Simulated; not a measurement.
Ideal-gas functions of C₂H₃AlO, SMILES `C#[C][AlH][OH]` at 500 K and 1 bar, from a frequency run at PBE0-D4/def2-TZVP.

Molar mass 70.03 g/mol, point group Cs (symmetry number 1), electronic degeneracy 1, moments of inertia 22.759, 164.798, 187.557 u Å². Harmonic wavenumbers (cm⁻¹, unscaled): 126, 182, 303, 398, 512, 561, 620, 697, 725, 747, 874, 1994, 2128, 3456, 3958.

Use S(trans) = R[1.5 ln M + 2.5 ln T − 1.1517]; rotational temperatures θ = 24.2544 K / I; S(rot) = R[ln(√π/σ · √(T³/θAθBθC)) + 1.5]; for each mode x = 1.438777 ν̃/T, S = R[x/(eˣ − 1) − ln(1 − e⁻ˣ)] and H = RT x/(eˣ − 1); 1 cm⁻¹ = 0.0119627 kJ/mol; R = 8.31446 J/(mol·K).

Q: By hand: the entropy, in J/(mol·K).

A: Translation 172.6. Rotation: θ = 1.0657, 0.1472, 0.1293 K, giving 110.9. Vibration, mode by mode: 16.80, 13.79, 9.71, 7.63, 5.81, 5.18, 4.52, 3.79, 3.56, 3.39, 2.54, 0.18, 0.13, 0.00, 0.00, in all 77.0. Electronic 0.0. Sum 360.5 J/(mol·K).

Q: By hand: H − E and G − E in kJ/mol, counted from the electronic energy.

A: Zero-point energy ½ × 17281 × 0.0119627 = 103.4; thermal vibration 21.2; translation, rotation and pV give 4 RT = 16.6. H − E = 141.2 kJ/mol, and G − E = 141.2 − 500 × 360.5/1000 = -39.0 kJ/mol.

Vibration gives 21 % of the entropy, 16.8 J/(mol·K) of it from the mode under 150 cm⁻¹: soft modes count most, and the harmonic formula is weakest for them. The sum counts one conformer and one mirror image; others add a mixing term.

Wall-clock times of runs on this molecule (7 atoms): PBE0-D4/def2-TZVP relaxation, 26 s; PBE0-D4/def2-TZVP vibrational analysis, 2.2 min. They ran on 2 threads of Intel Xeon Platinum 8259CL. The hosts were shared with other jobs. The program was a development build.
